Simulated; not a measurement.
Cost and result for the atomization energy of CH₆AlFSn, SMILES `[CH3][SnH2][AlH][F]` (10 atoms, 9 bonds).

Z-matrix (Å, degrees):
```
C
Sn 1 2.151
H 1 1.090 2 110.1
H 1 1.090 2 109.5 3 119.9
H 1 1.090 2 110.1 3 -120.2
Al 2 2.656 1 112.9 3 60.2
H 2 1.715 1 107.9 3 -177.2
H 2 1.715 1 107.9 3 -62.6
F 6 1.654 2 116.8 1 -178.6
H 6 1.585 2 127.6 1 1.4
```

Total charge 0; spin multiplicity 1. Correlated methods include outer-core shells of Sn, which these sets cover unevenly. Sn takes the def2 core potential. The geometry is a stationary point of PBE0-D4/def2-TZVP. It is one conformer, not always the lowest. Program: an electronic-structure code. All runs use 4 threads of an Intel Xeon Platinum 8488C on a shared host. Times are those of one run each, without the atoms' runs, and a repeat can differ threefold. Electronic energies, without spin–orbit coupling; frozen cores. CCSD(T)/CBS adds CCSD(T) − MP2 in def2-TZVPP to the MP2 limit, and its time is that of the two runs behind it. T1 = 0.013. With those shells the extrapolation isn't a true limit. B3LYP takes the VWN-RPA correlation (the form of Gaussian; ORCA's B3LYP/G).

CCSD(T)/CBS is a level of theory with its own doubt, some kJ/mol a heavy atom from the limit and from the frozen cores, so smaller differences don't rank the functionals.

```csv
level,functions,wall time
LDA (SPW92)/def2-TZVPP,238,0.8 s
revPBE-D4/def2-TZVPP,238,1.2 s
PBE-D4/def2-TZVPP (with forces),238,1.6 s
CAM-B3LYP-D4/def2-TZVPP,238,2.2 s
B3LYP-D4/def2-TZVPP (with forces),238,2.8 s
r2SCANh-D4/def2-TZVPP,238,2.8 s
CCSD(T)/def2-SVP,102,3.4 s
B2PLYP/def2-TZVPP,238,3.5 s
PBE-QIDH/def2-TZVPP,238,3.5 s
ωB97X-V/def2-TZVPP,238,4.5 s
MP2/def2-QZVPP,446,12 s
CCSD(T)/def2-TZVPP,238,75 s
CCSD(T)/CBS(def2),–,86 s
```

Problem. What atomization energy does each give, and how far from CCSD(T)/CBS? (Estimate.)

Solution. Computed: 
```csv
level,atomization (kcal/mol),difference from CCSD(T)/CBS,per bond
LDA (SPW92)/def2-TZVPP,832.8,83.0,9.2
revPBE-D4/def2-TZVPP,725.3,-24.5,-2.7
PBE-D4/def2-TZVPP (with forces),741.9,-7.9,-0.9
CAM-B3LYP-D4/def2-TZVPP,744.8,-5.0,-0.6
B3LYP-D4/def2-TZVPP (with forces),739.0,-10.8,-1.2
r2SCANh-D4/def2-TZVPP,739.2,-10.6,-1.2
CCSD(T)/def2-SVP,700.3,-49.5,-5.5
B2PLYP/def2-TZVPP,732.6,-17.2,-1.9
PBE-QIDH/def2-TZVPP,734.7,-15.1,-1.7
ωB97X-V/def2-TZVPP,747.2,-2.6,-0.3
MP2/def2-QZVPP,743.1,-6.7,-0.8
CCSD(T)/def2-TZVPP,730.6,-19.2,-2.1
CCSD(T)/CBS(def2),749.8,0.0,0.0
```

Leaving LDA and LC-ωPBE aside and taking each functional with its dispersion term where it has one, the values, not all of them listed here, spread over 26.9 kcal/mol, from revPBE-D4 to B97M-V. LDA lies +95.1 kcal/mol from PBE without D4, its usual overbinding. From r2SCAN to r2SCAN0 (25 % exact exchange), in def2-TZVPP and without D4, the atomization energy moves by −9.1 kcal/mol: exact exchange takes away binding that semilocal exchange gives to molecules. At CCSD(T), def2-SVP lies −49.5 kcal/mol from the extrapolated value and def2-TZVPP −19.2 kcal/mol: correlation converges slowly with the basis, and small sets miss more of it in the bonded molecule than in its fragments.

Spin–orbit coupling would lower the free Sn atoms strongly, and the atomization energy with them, by more than many differences here. For some Ge, Se and Sn compounds the MP2-based and the directly extrapolated limit differ by 10 to 25 kJ/mol.
